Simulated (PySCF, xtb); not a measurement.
One start, two levels: SiH5, start shape: square pyramidal.

```xyz
6

Si    -0.0122    -0.0258    -0.0272
H      0.4215     0.8935     0.9405
H     -0.1748     0.7930    -1.1552
H     -1.4058     0.0196     0.1312
H     -0.0299    -1.2268     0.6987
H      1.2012    -0.4534    -0.5878
```
Charge 0, spin multiplicity 2.

With GFN2-xTB (xtb) the first stationary point (first-order saddle, 312i cm⁻¹; C4v, square pyramidal, probably held by the symmetry of the start) lies 12.0 kcal/mol below the start; after following the imaginary mode down by a further 1.25 kcal/mol, the intended bonds are there, in a shape that is trigonal bipyramidal; point group D3h.

Q: What does PBE0-D3(BJ)/def2-SVP, unrestricted, density fitting (PySCF) give from the same start?

A: A different structure: the first stationary point (first-order saddle, 396i cm⁻¹; C4v, distorted square pyramidal, probably held by the symmetry of the start) lies 23.4 kcal/mol below the start; after following the imaginary mode down by a further 7.88 kcal/mol, it ends as a complex of H4Si + H (closest contact H5···H6 3.1 Å), SMILES [H].[SiH4]; point group Cs (close to C3v).
Bonds (Å): Si1–H2 1.493, Si1–H3 1.493, Si1–H4 1.493, Si1–H5 1.493; angles (°): H2–Si1–H3 109.5, H2–Si1–H4 109.5, H2–Si1–H5 109.5, H3–Si1–H4 109.4, H3–Si1–H5 109.5, H4–Si1–H5 109.4; closest contact between the pieces: H5···H6 3.11. GFN2-xTB: This xTB method has no spin polarisation; the multiplicity only sets the occupations.
PBE0-D3(BJ): <S²> = 0.75.
PBE0-D3(BJ): At the end point: Which piece holds the spin is not read from the run.
PBE0-D3(BJ): At the end point: Distances between the pieces and their soft modes are only loosely converged. Bonds are judged by distance (1.2 times the sum of covalent radii, 1.32 for bridging hydrogen, 1.5 where pieces are held stiffly; atoms across a flat four-ring of two O, N, S or halogen bridges, and doubly bridged s-block atoms, are not joined).
